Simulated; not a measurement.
Eu XIII, 51 electrons, occupied as [Kr] 4d10 4f3 5s1 5p1 (not the ground configuration). All-electron calculation, scalar-relativistic Kohn-Sham, PBE, spin-polarised, spherical densities, finite nucleus; open shells are filled with parallel spins first (spin-orbit coupling, left out, can overturn this in heavy ions); Fermi nuclear charge, rms radius 5.1115 fm. Program: a radial shooting solver on a logarithmic mesh with Libxc functionals.

Normalised radial functions P(r) = r R(r), r in bohr:

```
   r/bohr * 5p up (the largest magnitude, 1.08, reaches the edge; | marks zero)
  0.00156                             *
 0.001787                             *
 0.002048                             *
 0.002346                             *
 0.002688                             *
 0.003055                             *
   0.0035                             *
 0.004009                             *
 0.004593                             *
 0.005263                             |*
 0.006029                             |*
 0.006853                             |*
 0.007851                             |*
 0.008995                             |*
  0.01031                             | *
  0.01181                             | *
  0.01353                             | *
   0.0155                             |  *
  0.01761                             |  *
  0.02018                             |   *
  0.02312                             |    *
  0.02649                             |    *
  0.03035                             |     *
  0.03477                             |      *
  0.03951                             |      *
  0.04527                             |      *
  0.05186                             |      *
  0.05942                             |      *
  0.06808                             |     *
  0.07799                             |   *
  0.08864                             | *
   0.1016                            *|
   0.1164                         *   |
   0.1333                      *      |
   0.1527                   *         |
    0.175                  *          |
   0.1989                   *         |
   0.2278                     *       |
    0.261                          *  |
   0.2991                             |  *
   0.3426                             |        *
   0.3925                             |            *
   0.4497                             |               *
   0.5111                             |              *
   0.5856                             |         *
   0.6709                             | *
   0.7686                     *       |
   0.8806            *                |
    1.009     *                       |
    1.147  *                          |
    1.314   *                         |
    1.505       *                     |
    1.724             *               |
    1.976                   *         |
    2.263                       *     |
    2.572                          *  |
    2.947                            *|
    3.377                             *
    3.869                             *
```

5p up: eigenvalue -202.62 eV, 3 radial nodes at r = 0.0963, 0.282, 0.690 bohr, <r> = 1.25 bohr, 90 % of the charge inside 1.75 bohr.

Run time: the run behind this took 0.32 s on one thread (processor not recorded).
